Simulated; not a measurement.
A set of 12 reactions (hydrogenolysis), with CCSD(T)/CBS values in kJ/mol:

| reaction | ΔE |
| --- | --- |
| `[BH2][GeH]([F])[GaH2]` + H₂ → `[F][GeH2][GaH2]` + BH₃ | -12.2 |
| `CC(=O)O[AsH2]` + H₂ → `[AsH3]` + `CC(=O)O` | -45.7 |
| `O/C=C(\F)[TeH]` + H₂ → H₂Te + `O/C=C\F` | -48.0 |
| `C/C(S)=[CH]/[GaH2]` + H₂ → `C/C=[CH]\[GaH2]` + H₂S | -35.7 |
| `C[SiH](N)C=N` + H₂ → `N=C[SiH2]N` + CH₄ | -16.4 |
| `[GaH2][SiH2][SnH3]` + H₂ → `[SiH3][GaH2]` + `[SnH4]` | 26.6 |
| `CC(F)CCF` + H₂ → `CC(C)F` + `CF` | -44.0 |
| `OC1[SiH2]N[SiH2]1` + H₂ → `C1[SiH2]N[SiH2]1` + H₂O | -155.3 |
| `C/C(=C/F)CF` + H₂ → `F/C=C\CF` + CH₄ | -54.9 |
| `C[CH](C)[Al]([Cl])[Cl]` + H₂ → `C[CH2][Al]([Cl])[Cl]` + CH₄ | -77.1 |
| `O[Si@H](F)[Si@@H](O)F` + H₂ → `O[SiH](F)[SiH2]F` + H₂O | 87.3 |
| `[NH2][GeH2][SnH3]` + H₂ → `[GeH3][SnH3]` + NH₃ | -28.2 |

Isolated molecules relaxed with PBE0-D4/def2-TZVP; ΔE leaves out vibrations. CBS: MP2 limit from def2 TZ/QZ plus the TZ coupled-cluster correction, frozen cores. This one scheme is used for every species. Double bonds are as drawn, so ΔE can hold a change between cis and trans. Functionals use def2-TZVPP. B3LYP here is the variant with VWN-RPA as its local correlation; programs differ in this. Elements past krypton have def2 core potentials. For As, Ga, Ge, Sn, Te outer-core shells are correlated without core-valence functions, which leaves a few kJ/mol of doubt a bond. Scalar relativity is left out up to krypton. One conformer a species, not always the lowest. Close contacts that the SMILES don't draw, and that count in the energies: Ga···S 2.63 Å in `C/C(S)=[CH]/[GaH2]`.

Q: Give the mean, mean absolute and largest difference (level minus CCSD(T)/CBS, kJ/mol) for: PBE-D4, B3LYP-D4, ωB97X-V, ωB97M-V, B2PLYP, r2SCAN, PBE0, HF/def2-TZVPP, SCS-MP2/def2-TZVPP, CCSD/def2-TZVPP, CCSD(T)/def2-TZVPP, HF/def2-QZVPP, SCS-MP2/def2-QZVPP, HF/CBS(def2). (Estimate.)

A: The calculation gave: 
```tsv
level	mean	mean absolute	largest
PBE-D4	4.7	5.1	15.5
B3LYP-D4	-1.0	4.6	12.1
ωB97X-V	-2.2	4.2	-13.4
ωB97M-V	-1.7	3.7	-11.8
B2PLYP	-5.7	6.6	-12.9
r2SCAN	0.7	3.1	7.1
PBE0	-6.2	6.7	-11.1
HF/def2-TZVPP	-25.5	25.5	-43.9
SCS-MP2/def2-TZVPP	-1.9	3.8	-11.3
CCSD/def2-TZVPP	-7.4	7.4	-15.2
CCSD(T)/def2-TZVPP	-2.0	2.3	-9.4
HF/def2-QZVPP	-25.7	25.7	-44.8
SCS-MP2/def2-QZVPP	-1.0	3.1	-9.6
HF/CBS(def2)	-25.7	25.7	-44.9
```

The largest T1 diagnostic in the set is 0.015, for `CC(=O)O[AsH2]` (customary mark 0.02).

CCSD(T)/CBS is a level of theory with its own doubt, and the functionals carry their triple-zeta basis error, so these figures describe this set and don't rank the functionals.

Wall times of runs on species here (2 to 14 atoms): PBE-D4/def2-TZVPP single point (34 runs), 0.1 to 4.7 s each; B3LYP-D4/def2-TZVPP single point (34 runs), 0.1 to 10 s each; B97M-V/def2-TZVPP single point (33 runs), 0.15 to 17 s each; wB97M-V/def2-TZVPP single point (34 runs), 0.15 to 22 s each; MP2/def2-QZVPP single point (23 runs), 8.5 to 48 s each; PBE0-D4/def2-TZVP vibrational analysis (33 runs), 0.15 s to 6 min each. They ran on 2 to 4 threads of various AMD EPYC, Arm Neoverse and Intel Xeon processors (where recorded). Some hosts were shared, and the program was a development build.
